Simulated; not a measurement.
Geometry optimisation of Ga(TeMe2)H3 (C₂H₉GaTe).

```yaml
crystal:
  periodic: [false, false, false]
  atoms:
    - {symbol: Ga, position_ang: [0.620110, 0.896860, -2.035380]}
    - {symbol: Te, position_ang: [0.529370, 0.759570, 0.715270]}
    - {symbol: C, position_ang: [1.002340, -1.303470, 1.004510]}
    - {symbol: C, position_ang: [-1.569880, 0.480940, 0.993620]}
    - {symbol: H, position_ang: [0.418620, -1.919160, 0.331550]}
    - {symbol: H, position_ang: [0.796300, -1.573950, 2.031440]}
    - {symbol: H, position_ang: [2.057340, -1.429300, 0.796470]}
    - {symbol: H, position_ang: [-1.937200, -0.289760, 0.327550]}
    - {symbol: H, position_ang: [-1.757250, 0.205120, 2.022720]}
    - {symbol: H, position_ang: [-2.056880, 1.421990, 0.771280]}
    - {symbol: H, position_ang: [2.157990, 0.901920, -2.252590]}
    - {symbol: H, position_ang: [-0.120920, 2.243660, -2.258260]}
    - {symbol: H, position_ang: [-0.139930, -0.394420, -2.448180]}
basis:
  gaussian: {orbitals: def2-SVP}
hamiltonian: {xc: pbe, dispersion: d4}
scf: {lower_state_search: "off"}
output: {orbitals: {seedname: orbitals}}
relax: {f_tol: 0.02, max_steps: 100}
```

```sh
$ dft run in.yaml --threads 2 --pin off --events-out ev --progress --plain --max-ram 32768MiB --backend cpu
```

Output, abridged:

```
Functional definition: PBE
mean field -61871.36585586 eV, -2273.7307572849 hartree, gradient 2.0e-6 eV, S^2 0.000000; 0 other end points of the search recorded, 0 dependent functions left out
relax step   1: F+E_penalty+E_count = -61871.68989121 eV  Δ(F+E_penalty+E_count) = +0.000e0 eV  max|allowed force component| = 8.091e-1 eV/Å  Δτ_max = 0.0000 Å  (18 SCF iters, accepted)
mean field -61871.47949077 eV, -2273.7349332909 hartree, gradient 2.0e-6 eV, S^2 0.000000; 0 other end points of the search recorded, 0 dependent functions left out
relax step   2: F+E_penalty+E_count = -61871.80626663 eV  Δ(F+E_penalty+E_count) = -1.164e-1 eV  max|allowed force component| = 2.288e-1 eV/Å  Δτ_max = 0.1620 Å  (18 SCF iters, accepted)
mean field -61871.48776822 eV, -2273.7352374813 hartree, gradient 1.3e-6 eV, S^2 0.000000; 0 other end points of the search recorded, 0 dependent functions left out
relax step   3: F+E_penalty+E_count = -61871.81121610 eV  Δ(F+E_penalty+E_count) = -4.949e-3 eV  max|allowed force component| = 1.062e-1 eV/Å  Δτ_max = 0.0803 Å  (19 SCF iters, accepted)
mean field -61871.49533744 eV, -2273.7355156452 hartree, gradient 1.4e-6 eV, S^2 0.000000; 0 other end points of the search recorded, 0 dependent functions left out
relax step   4: F+E_penalty+E_count = -61871.82175755 eV  Δ(F+E_penalty+E_count) = -1.054e-2 eV  max|allowed force component| = 4.845e-2 eV/Å  Δτ_max = 0.0706 Å  (19 SCF iters, accepted)
mean field -61871.49586126 eV, -2273.7355348950 hartree, gradient 1.3e-6 eV, S^2 0.000000; 0 other end points of the search recorded, 0 dependent functions left out
relax step   5: F+E_penalty+E_count = -61871.82450253 eV  Δ(F+E_penalty+E_count) = -2.745e-3 eV  max|allowed force component| = 6.556e-2 eV/Å  Δτ_max = 0.0745 Å  (19 SCF iters, accepted)
mean field -61871.49543548 eV, -2273.7355192479 hartree, gradient 1.3e-6 eV, S^2 0.000000; 0 other end points of the search recorded, 0 dependent functions left out
relax step   6: F+E_penalty+E_count = -61871.82556000 eV  Δ(F+E_penalty+E_count) = -1.057e-3 eV  max|allowed force component| = 4.645e-2 eV/Å  Δτ_max = 0.0529 Å  (19 SCF iters, accepted)
mean field -61871.49552433 eV, -2273.7355225131 hartree, gradient 1.3e-6 eV, S^2 0.000000; 0 other end points of the search recorded, 0 dependent functions left out
relax step   7: F+E_penalty+E_count = -61871.82583826 eV  Δ(F+E_penalty+E_count) = -2.783e-4 eV  max|allowed force component| = 8.155e-3 eV/Å  Δτ_max = 0.0183 Å  (20 SCF iters, accepted)
Total energy: -61871.82588317 eV, -2273.7476629767 hartree
Atom 0 at     0.581646     0.851268    -1.977616 Å, force     0.006830     0.008155     0.007307 eV/Å
Atom 1 at     0.567125     0.822657     0.814536 Å, force    -0.000097     0.001719    -0.007482 eV/Å
Atom 2 at     1.049331    -1.285850     0.966979 Å, force     0.002077     0.001632    -0.002953 eV/Å
Atom 3 at    -1.574905     0.513693     0.946715 Å, force     0.000300     0.001828     0.001374 eV/Å
Atom 4 at     0.500824    -1.816256     0.166910 Å, force     0.002087    -0.000969     0.003964 eV/Å
Atom 5 at     0.775581    -1.659020     1.970426 Å, force    -0.000616    -0.000713    -0.002540 eV/Å
Atom 6 at     2.138956    -1.381566     0.804989 Å, force    -0.001619    -0.001980     0.001298 eV/Å
Atom 7 at    -1.863570    -0.202152     0.155197 Å, force    -0.000464     0.001321     0.002491 eV/Å
Atom 8 at    -1.836407     0.140216     1.953318 Å, force    -0.000713    -0.000685    -0.003590 eV/Å
Atom 9 at    -2.053912     1.493070     0.762387 Å, force    -0.002217    -0.002756     0.001371 eV/Å
Atom 10 at     2.147836     0.782618    -2.230802 Å, force     0.000915    -0.005386    -0.000620 eV/Å
Atom 11 at    -0.167231     2.233966    -2.205259 Å, force    -0.003901    -0.001000    -0.000646 eV/Å
Atom 12 at    -0.265264    -0.492645    -2.127779 Å, force    -0.002583    -0.001166     0.000026 eV/Å
Dipole moment:    -0.184955    -0.273761     0.869248 e Å
Checks for a lower state left out: stability, starts, cluster_reference, orbital_swaps, neighbouring_geometries, increment
```

Run time 13 s (2 threads of AMD EPYC 7R13 on a shared host).

In the def2 sets Te takes a core potential; there is no spin–orbit coupling.
